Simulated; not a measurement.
Input (CCSD(T)/6-31G*):

Input:
```yaml
crystal:
  periodic: [false, false, false]
  atoms:
    - {symbol: C, position_ang: [-3.23297120, 1.06254893, 0.15580771]}
    - {symbol: C, position_ang: [-2.27107976, 0.04754257, -0.34060018]}
    - {symbol: C, position_ang: [-0.84961825, 0.22114586, 0.24526310]}
    - {symbol: C, position_ang: [0.11530059, -0.83249670, -0.28563869]}
    - {symbol: S, position_ang: [1.80161820, -0.73824508, 0.38862328]}
    - {symbol: C, position_ang: [2.38964608, 0.78505379, -0.39861719]}
    - {symbol: H, position_ang: [-3.32636515, 2.02415207, -0.33056070]}
    - {symbol: H, position_ang: [-3.74782357, 0.92455730, 1.09698490]}
    - {symbol: H, position_ang: [-2.20040595, 0.09628848, -1.43211383]}
    - {symbol: H, position_ang: [-2.62151285, -0.95937499, -0.09056590]}
    - {symbol: H, position_ang: [-0.48603477, 1.22142148, 0.00034672]}
    - {symbol: H, position_ang: [-0.89031795, 0.15979780, 1.33457394]}
    - {symbol: H, position_ang: [0.17369700, -0.79297857, -1.37651811]}
    - {symbol: H, position_ang: [-0.23296163, -1.83275768, -0.01954320]}
    - {symbol: H, position_ang: [3.43845486, 0.89402648, -0.12629982]}
    - {symbol: H, position_ang: [1.84547968, 1.66054118, -0.04728129]}
    - {symbol: H, position_ang: [2.31423440, 0.71348112, -1.48428386]}
basis:
  gaussian:
    orbitals: 6-31G*
magnetization: {spin_polarized: true, initial_magnetization: 1}
correlation: {method: ccsd_t, electrons: outside_noble_gas}
```

Output:

```
Functional definition: HF
integrals: 0.34 GiB planned
1243 factors; integrals over basis functions are off by at most 7.0e-4 eV
0.69 GiB of device memory are held for the factors and their scratch space
mean field: 0.77 GiB planned
mean field evaluation 1: about -16138.8212 eV, gradient 2.1e1 eV
mean field evaluation 2: about -16138.9290 eV, gradient 2.1e1 eV
mean field evaluation 4: about -16141.9217 eV, gradient 2.5e0 eV
mean field evaluation 8: about -16141.9750 eV, gradient 3.3e-1 eV
mean field evaluation 16: about -16138.8206 eV, gradient 2.1e1 eV
mean field -16141.97688897 eV, -593.2067092447 hartree, gradient 4.9e-6 eV, S^2 0.763012; 0 other end points of the search recorded, 0 dependent functions left out
10 core orbitals not correlated
reference -16141.97688897 eV, -593.2067092447 hartree; 19, 18 occupied and 87, 88 virtual orbitals, 1243 factors
second order -20.49110130 eV of doubles, -0.00000000 eV of singles
coupled cluster: 2.45 GiB planned
cycle   1  -21.84920730 eV  change    -1.4e0 eV  update   1.0e-1
cycle   2  -22.50167580 eV  change   -6.5e-1 eV  update   3.0e-2
cycle   3  -22.60969444 eV  change   -1.1e-1 eV  update   1.2e-2
cycle   4  -22.61522209 eV  change   -5.5e-3 eV  update   4.0e-3
cycle   5  -22.61564320 eV  change   -4.2e-4 eV  update   1.9e-3
cycle   6  -22.61564123 eV  change    2.0e-6 eV  update   7.1e-4
cycle   7  -22.61563846 eV  change    2.8e-6 eV  update   2.6e-4
cycle   8  -22.61565060 eV  change   -1.2e-5 eV  update   8.6e-5
cycle   9  -22.61564322 eV  change    7.4e-6 eV  update   3.3e-5
perturbative correction -0.68312827 eV, -0.0251045008 hartree
Total energy: -16165.27566046 eV, -594.0629233043 hartree
```

It need not be the lowest isomer of its formula.
